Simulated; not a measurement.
Xe3+, configuration [Kr] 4d10 5s2 5p3. Calculated with a radial shooting solver on a logarithmic mesh with Libxc functionals: Dirac Kohn-Sham, LDA (Slater exchange, Perdew-Zunger correlation), spin-unpolarised, spherical densities, finite nucleus; open shells fill j = l - 1/2 first; Fermi nuclear charge, rms radius 4.7859 fm.

Unscreened Slater integrals over Kohn-Sham orbitals (cm^-1). Large and small components are both included.

F0(5p3/2,5p3/2): 97239
F2(5p3/2,5p3/2): 52857
F0(5p3/2,5p1/2): 98918
G2(5p3/2,5p1/2): 53502
F0(5p3/2,5s1/2): 104010
G1(5p3/2,5s1/2): 69109
F0(5p3/2,4d5/2): 120840
F2(5p3/2,4d5/2): 34940
G1(5p3/2,4d5/2): 10709
G3(5p3/2,4d5/2): 10179
F0(5p1/2,5p1/2): 100730
F0(5p1/2,5s1/2): 106230
G1(5p1/2,5s1/2): 72521
F0(5p1/2,4d5/2): 124660
G3(5p1/2,4d5/2): 11374
F0(5s1/2,5s1/2): 113050
F0(5s1/2,4d5/2): 137430
G2(5s1/2,4d5/2): 17159
F0(4d5/2,4d5/2): 225470
F2(4d5/2,4d5/2): 114220
F4(4d5/2,4d5/2): 75928

The calculation behind this took 0.12 s of wall time on one thread (processor not recorded).
